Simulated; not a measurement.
Reactions of CH₆AlFSi (`[F][AlH][CH2][SiH3]`).

Calculated with an electronic-structure code (gas phase, PBE0-D4/def2-TZVP geometries, no zero-point term in ΔE). CCSD(T)/CBS adds triple-zeta CCSD(T) − MP2 to the extrapolated MP2 energy (def2 sets, frozen cores). This one scheme is used for every species. DFT in def2-TZVPP. B3LYP here is the variant with VWN-RPA as its local correlation; programs differ in this. Elements past krypton have def2 core potentials. For Sb outer-core shells are correlated without core-valence functions, which leaves a few kJ/mol of doubt a bond. Each species was taken in one conformer, which may not be the lowest. Close contacts that the SMILES don't draw, and that count in the energies: S···Al 2.56 Å in `[F][AlH][CH2][SiH2]S`; Al···F 1.96 Å in `FC[S][AlH][F]`.

| reaction | HF/CBS(def2) (kJ/mol) | B2PLYP (kJ/mol) | CCSD/CBS(def2) (kJ/mol) | B3LYP-D4 (kJ/mol) |
| --- | --- | --- | --- | --- |
| `[F][AlH][CH2][SiH3]` + `CCB(S)O[SiH3]` → `[F][AlH][CH2][SiH2]S` + `CCBO[SiH3]` | -8 | -14 | -17 | -14 |
| `[F][AlH][CH2][SiH3]` + `OB[SiH3]` → `[SiH3]BOC[SiH3]` + `[F][AlH2]` | 122 | 125 | 129 | 118 |
| `[F][AlH][CH2][SiH3]` + `FCS` → `FC[S][AlH][F]` + `C[SiH3]` | -113 | -112 | -114 | -109 |
| `[F][AlH][CH2][SiH3]` + `CS[SiH3]` → `[SiH3][CH2][AlH][S][SiH3]` + `CF` | 104 | 108 | 106 | 98 |
| `[F][AlH][CH2][SiH3]` + PH₃ → `[F][AlH][PH2]` + `C[SiH3]` | -33 | -35 | -34 | -34 |
| `[F][AlH][CH2][SiH3]` + `CSB(F)[SiH3]` → `C[S][AlH][F]` + `FB([SiH3])C[SiH3]` | -40 | -29 | -32 | -29 |
| `[F][AlH][CH2][SiH3]` + `CF` → `F[CH2][AlH][F]` + `C[SiH3]` | 41 | 38 | 42 | 37 |
| `[F][AlH][CH2][SiH3]` + `FC(F)C(F)(F)F` → `[AlH2][CH2][SiH3]` + `FC(F)(F)C(F)(F)F` | 230 | 238 | 241 | 233 |
| `[F][AlH][CH2][SiH3]` + `[OH][SbH2]` → `[SiH3]C[O][SbH2]` + `[F][AlH2]` | 125 | 130 | 133 | 121 |
| `[F][AlH][CH2][SiH3]` + `[SiH3]S` → `[SiH3][CH2][AlH][S][SiH3]` + H–F | 89 | 75 | 64 | 65 |

(1) Give the CCSD(T)/CBS values in the same order. (Estimate.)

Largest T1 diagnostic: 0.015, for `[SiH3]BOC[SiH3]`.

## Answers

(1) The calculation gave: -18, 128, -116, 104, -34, -29, 43, 239, 132, 59 kJ/mol.

Wall times of runs on species here (2 to 15 atoms): PBE0-D4/def2-TZVPP single point (26 runs), 0.15 to 7.5 s each on 2 to 4 threads, plus one NVIDIA H100 GPU for one of the runs; PBE0-D4/def2-TZVP vibrational analysis (22 runs), 1.2 s to 5.4 min each on 2 to 4 threads, plus one NVIDIA H100 GPU for one of the runs. They ran on various AMD EPYC, Arm Neoverse and Intel Xeon processors (where recorded). Some hosts and some GPUs were shared with other jobs. The program was a development build.
